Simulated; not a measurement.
Exchange energies: the exact (Fock) value of the Kohn-Sham orbitals and density-functional approximations, as 100 (|E| - |E exact|)/|E exact|, negative where the magnitude is too small. Species: Cn [Rn] 5f14 6d10 7s2; Li [He] 2s1; Sr+ [Kr] 5s1; C4+ [He]. Calculated with a radial shooting solver on a logarithmic mesh with Libxc functionals: non-relativistic Kohn-Sham, exchange-only B88, spin-polarised, spherical densities, point nucleus. Every spin shell is full or empty, so the densities are truly spherical. Functionals are evaluated on that one density, not self-consistently.

[
 {"functional": "exact (hartree)", "Cn": "-595.205", "Li": "-1.76993", "Sr+": "-101.753", "C4+": "-3.51710"},
 {"functional": "LDA", "Cn": "-3.28", "Li": "-13.51", "Sr+": "-5.43", "C4+": "-14.09"},
 {"functional": "PBE", "Cn": "-0.35", "Li": "-1.09", "Sr+": "-0.42", "C4+": "-1.78"},
 {"functional": "PBEsol", "Cn": "-1.59", "Li": "-5.52", "Sr+": "-2.49", "C4+": "-6.10"},
 {"functional": "OPTX", "Cn": "+2.25", "Li": "+0.08", "Sr+": "+0.92", "C4+": "-0.39"},
 {"functional": "B86b", "Cn": "-0.05", "Li": "-0.17", "Sr+": "+0.05", "C4+": "-0.82"},
 {"functional": "G96", "Cn": "+0.45", "Li": "+0.05", "Sr+": "+0.33", "C4+": "-0.17"},
 {"functional": "APBE", "Cn": "+0.15", "Li": "+0.51", "Sr+": "+0.40", "C4+": "-0.22"},
 {"functional": "MS2", "Cn": "-0.71", "Li": "+0.63", "Sr+": "-0.46", "C4+": "+0.22"},
 {"functional": "Tao-Mo", "Cn": "-0.84", "Li": "+0.64", "Sr+": "-0.70", "C4+": "+0.22"},
 {"functional": "TASK", "Cn": "-1.62", "Li": "-0.69", "Sr+": "-2.41", "C4+": "+0.16"}
]

Run times: 4 timed runs behind this took 0.07 to 0.4 s of wall time each, on one thread (processor not recorded).
